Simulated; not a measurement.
Calculated with an electronic-structure code (gas phase, PBE0-D4/def2-TZVP geometries, no zero-point term in ΔE). CBS: MP2 limit from def2 TZ/QZ plus the TZ coupled-cluster correction, frozen cores. Elements past krypton have def2 core potentials. For Sn outer-core shells are correlated without core-valence functions, which leaves a few kJ/mol of doubt a bond.

Reaction (formal exchange of groups at the Al–Sn bond): `[CH3][SnH]([AlH2])[SiH3]` + `CC1C=COC1` → `[AlH2][CH]1C=COC1` + `[CH3][SnH]([CH3])[SiH3]`

```
                   species  CCSD(T)/CBS(def2) energy (Eh)
`[CH3][SnH]([AlH2])[SiH3]`                     -788.57268
               `CC1C=COC1`                     -270.22006
       `[AlH2][CH]1C=COC1`                     -473.55441
 `[CH3][SnH]([CH3])[SiH3]`                     -585.22777
```

(1) Work out ΔE.

Largest T1 diagnostic among the species: 0.013.

## Answers

(1) ΔE = (-473.55441) + (-585.22777) − (-788.57268) − (-270.22006) = 0.01056 Eh = +27.7 kJ/mol.

From PBE to PBE0 (25 % exact exchange), in def2-TZVPP and without D4, ΔE moves by +5.3 kJ/mol. In def2-TZVPP, CCSD(T) changes the Hartree–Fock value by −27.0 kJ/mol (the triples alone add −6.0 kJ/mol) and MP2 changes it by −35.2 kJ/mol.

Wall-clock times of runs on species here: CCSD(T)/def2-TZVPP single point (4 runs), 3.9 s to 19 min each. They ran on 2 to 4 threads of various AMD EPYC, Arm Neoverse and Intel Xeon processors, plus one NVIDIA H100 GPU for one of the runs. Shared hosts and GPUs; development build.
